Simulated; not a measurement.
Input (PBE0/STO-3G):

Input:
```yaml
crystal:
  periodic: [false, false, false]
  atoms:
    - {symbol: O, position_ang: [-0.00000000, -0.00000000, -1.03556991]}
    - {symbol: Si, position_ang: [0.00000000, 0.00000000, 0.45356387]}
    - {symbol: H, position_ang: [0.00000000, 0.00000000, 1.93466511]}
basis:
  gaussian:
    orbitals: STO-3G
hamiltonian:
  xc: {name: PBE0}
total_charge: 1
```

Output:

```
Functional definition: PBE0
integrals: 0.00 GiB planned
177 factors; integrals over basis functions are off by at most 3.3e-5 eV
mean field: 0.05 GiB planned
mean field evaluation 1: about -9790.9845 eV, gradient 5.5e1 eV
mean field evaluation 2: about -9624.6642 eV, gradient 1.9e2 eV
mean field evaluation 4: about -9803.8475 eV, gradient 3.6e1 eV
mean field evaluation 8: about -9807.0862 eV, gradient 6.3e-2 eV
mean field evaluation 16: about -9807.0737 eV, gradient 1.4e-5 eV
mean field -9807.07368053 eV, -360.4033102862 hartree, gradient 1.4e-5 eV, S^2 0.000000; 0 other end points of the search recorded, 0 dependent functions left out
reference -9807.07369090 eV, -360.4033106674 hartree; 11, 11 occupied and 4, 4 virtual orbitals, 177 factors
Total energy: -9807.07369090 eV, -360.4033106674 hartree
```
